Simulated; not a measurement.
The numbers below are computed, except where a source is named.
Kinetic energies: the exact non-interacting value of the Kohn-Sham orbitals and orbital-free approximations, as 100 (|E| - |E exact|)/|E exact|, negative where the magnitude is too small. Species: Rn [Rn]; Mt4+ [Rn] 5f14 6d5. Code: a radial shooting solver on a logarithmic mesh with Libxc functionals. Model: non-relativistic Kohn-Sham, r2SCAN, spin-polarised, spherical densities, point nucleus; meta-GGA in the generalised Kohn-Sham scheme. Every spin shell is full or empty, so the densities are truly spherical. Functionals are evaluated on that one density, not self-consistently.

| functional | Rn | Mt4+ |
|---|---|---|
| exact (hartree) | 21866.5 | 38380.4 |
| Thomas-Fermi | -4.49 | -4.16 |
| von Weizsacker | -65.44 | -68.10 |
| TF + vW | +30.07 | +27.74 |
| TF + vW/9 | -0.65 | -0.62 |
| TF + vW/5 | +2.42 | +2.22 |
| LC94 | +0.05 | +0.05 |
| APBEK | +0.07 | +0.06 |
| revAPBEK | +0.20 | +0.18 |
| Perdew 92 | -0.64 | -0.61 |
| Thakkar | -0.78 | -0.85 |
| Pearson | -0.79 | -0.74 |
| LKT | +15.51 | +14.19 |
| PG1 | +12.08 | +11.03 |
| DePristo-Kress | -0.18 | -0.19 |

Cost: of two timed runs behind this, the shorter took 0.24 s of wall time and the longer 0.32 s, on one thread (processor not recorded).
